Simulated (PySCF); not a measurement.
# At⁷²⁺: ionisation energy

At⁷²⁺ [Ne] 3s2 3p1 (2P) → At⁷³⁺ [Ne] 3s2 (1S), as a difference of total energies. Calculation: PySCF 2.14, in an uncontracted even-tempered set (17 s from 23 bohr⁻², ratio 2.5; 12 p from 30 bohr⁻², ratio 2.5; 4 d from 110 bohr⁻², ratio 2.7; 4 f from 170 bohr⁻², ratio 2.7); scalar relativity by spin-free X2C-1e. Correlated levels: outer shells: 1s2 frozen; virtual orbitals above 40 to 60 times the deepest correlated orbital energy dropped. The calculations carry no spin-orbit coupling.

| method | ionisation energy (eV) |
| --- | --- |
| UHF | 9002.7 |
| LDA | 9003.9 |
| PBE | 9006.4 |
| PBE0 | 9005.8 |
| r2SCAN | 9005.7 |
| PW91 | 9007.7 |
| BP86 | 9007.6 |
| MP2 (outer shells) | 9003.5 |
| SCS-MP2 (outer shells) | 9003.4 |

A first-order spin-orbit estimate (lowest level to lowest level, LS coupling) adds 427.3 eV.

Breit and QED terms and the two-electron picture change are absent.

First order in ζ underestimates the shift of j = l − 1/2 levels at high Z.

For comparison: 9500 ± 70 eV (theoretical estimate listed by NIST; NIST Atomic Spectra Database, ionization energies).
